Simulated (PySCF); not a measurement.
Species: C5H9B.
SMILES: `B[C@@H]1CC12CC2`

The closed-shell SCF was solved with PySCF and density fitting under several settings on one GFN2-xTB geometry (grid level 2 and gas phase unless stated).

```json
{"settings": "PBE0/pcSseg-1", "basis functions": "147", "SCF cycles": "12", "E (Eh)": "-220.4015", "HOMO (eV)": "-8.01", "LUMO (eV)": "-1.19", "dipole (D)": "1.15"}
{"settings": "PBE0/def2-SVPD", "basis functions": "192", "SCF cycles": "12", "E (Eh)": "-220.2854", "HOMO (eV)": "-8.02", "LUMO (eV)": "-1.22", "dipole (D)": "1.18"}
{"settings": "wB97X-D/pcSseg-1, fitting basis def2-universal-jkfit", "basis functions": "147", "SCF cycles": "10", "E (Eh)": "-220.6045", "HOMO (eV)": "-9.86", "LUMO (eV)": "0.70", "dipole (D)": "1.06"}
{"settings": "KT3/IGLO-II", "basis functions": "186", "SCF cycles": "14", "E (Eh)": "-224.4961", "HOMO (eV)": "-6.76", "LUMO (eV)": "-2.06", "dipole (D)": "1.24"}
{"settings": "B3LYP/6-31G, grid level 4, damping 0.2 at the start, DIIS from the seventh cycle", "basis functions": "72", "SCF cycles": "12", "E (Eh)": "-220.6475", "HOMO (eV)": "-7.56", "LUMO (eV)": "-0.99", "dipole (D)": "1.23"}
```

Estimate the rows for these settings: (1) PBE0/6-311G**; (2) wB97X-D/pcJ-1, grid level 1.

| settings | basis functions | SCF cycles | E (Eh) | HOMO (eV) | LUMO (eV) | dipole (D) |
| --- | --- | --- | --- | --- | --- | --- |
| PBE0/6-311G** | 162 | 12 | -220.4813 | -7.94 | -1.12 | 1.19 |
| wB97X-D/pcJ-1, grid level 1 | 252 | 10 | -220.6434 | -9.85 | 0.69 | 1.08 |

Over all rows, what range does the HOMO–LUMO gap span?

From 4.70 eV (KT3/IGLO-II) to 10.56 eV (wB97X-D/pcSseg-1, fitting basis def2-universal-jkfit). The functional of the narrowest has no exact exchange, that of the widest range-separated exact exchange.

And the dipole moment?

From 1.06 D (wB97X-D/pcSseg-1, fitting basis def2-universal-jkfit) to 1.24 D (KT3/IGLO-II); the largest is 1.17 times the smallest, and the median is 1.18 D.

Compare two rows with the functional PBE0: PBE0/6-311G** and PBE0/def2-SVPD. Which energy is lower, and by how much?

PBE0/6-311G** (162 functions) lies 0.1959 Eh or 123 kcal/mol below PBE0/def2-SVPD (192 functions). The smaller set gives the lower energy; the two sets aren't nested, so the variational bound doesn't order them by size.

wB97X-D ran without the empirical dispersion term, which would shift the total energy alone. Cycle counts include a coarse-grid stage where the run had one. All basis functions are spherical, in the Pople sets too. KT3 was designed for NMR shieldings or shifts; total energies of different functionals aren't comparable.

One conformer stands for the species.

Wall times with 15 atoms in the input: PBE0/pcSseg-1 NMR shielding, 20 s; wB97X-D/pcSseg-1 NMR shielding, 22 s; PBE0/6-311G** indirect spin-spin coupling, 23 s; TDDFT PBE0/def2-SVPD, 24 s; B3LYP/6-31G NMR shielding, 27 s; KT3/IGLO-II indirect spin-spin coupling, 33 s; wB97X-D/pcJ-1 NMR shielding, 40 s. They ran on one thread of Intel Xeon Platinum 8259CL. The times give a sense of scale, and aren't a controlled comparison. The hosts were shared with other jobs.
